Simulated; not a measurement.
All-electron atom: Ac2+ in [Rn] 7s1.

Method: scalar-relativistic Kohn-Sham, LDA (Slater exchange, VWN5 correlation), spin-polarised, spherical densities, finite nucleus; open shells are filled with parallel spins first (spin-orbit coupling, left out, can overturn this in heavy ions); Fermi nuclear charge, rms radius 5.6697 fm; hard spherical wall at 15 bohr; computed with a radial shooting solver on a logarithmic mesh with Libxc functionals.

Energy parts (eV):
| part | energy |
|---|---|
| total | -698730.18 |
| kinetic | 809969.19 |
| electron-nucleus | -1757872.70 |
| Hartree | 260910.67 |
| exchange-correlation | -11737.33 |

Orbitals (lengths in bohr, moments of r in powers of bohr; r(90%) holds 90 % of the orbital's charge):
orbital  occ.  eigenvalue (eV)  r(90%)      <r^2>
1s up       1        -106923.7  0.0265  0.0002876
1s down     1        -106923.7  0.0265  0.0002876
2s up       1        -19754.63  0.0940   0.004316
2s down     1        -19754.63  0.0940   0.004316
2p up       3        -16609.16  0.0910   0.003793
2p down     3        -16609.15  0.0910   0.003793
3s up       1        -4936.908   0.228    0.02765
3s down     1        -4936.902   0.228    0.02765
3p up       3        -4055.565   0.238    0.02928
3p down     3        -4055.559   0.238    0.02928
3d up       5        -3247.671   0.223    0.02432
3d down     5        -3247.665   0.223    0.02432
4s up       1        -1236.471   0.484     0.1289
4s down     1        -1236.462   0.484     0.1289
4p up       3        -947.9737   0.524     0.1494
4p down     3        -947.9638   0.524     0.1494
4d up       5        -643.3697   0.559     0.1641
4d down     5        -643.3590   0.559     0.1641
4f up       7        -315.4185   0.590     0.1688
4f down     7        -315.4075   0.590     0.1688
5s up       1        -276.8294    1.01     0.5697
5s down     1        -276.8083    1.01     0.5696
5p up       3        -189.4041    1.15     0.7266
5p down     3        -189.3777    1.15     0.7265
5d up       5         -94.4527    1.40      1.050
5d down     5         -94.4144    1.40      1.049
6s up       1         -54.8573    2.26      2.827
6s down     1         -54.7778    2.26      2.818
6p up       3         -34.0983    2.80      4.250
6p down     3         -33.9367    2.78      4.202
7s up       1         -15.2455    5.16      14.88
6d up       0         -14.7585    4.30      9.630
7s down     0         -14.5426    5.21      15.04
6d down     0         -14.2582    4.26      9.420
7p up       0         -10.6335    6.37      22.69
7p down     0         -10.0381    6.54      23.75

The highest occupied level is 7s up at -15.245 eV. The density falls to 0.001 e/bohr^3 at r = 4.52 bohr.

The calculation behind this took 0.39 s of wall time on one thread (processor not recorded).
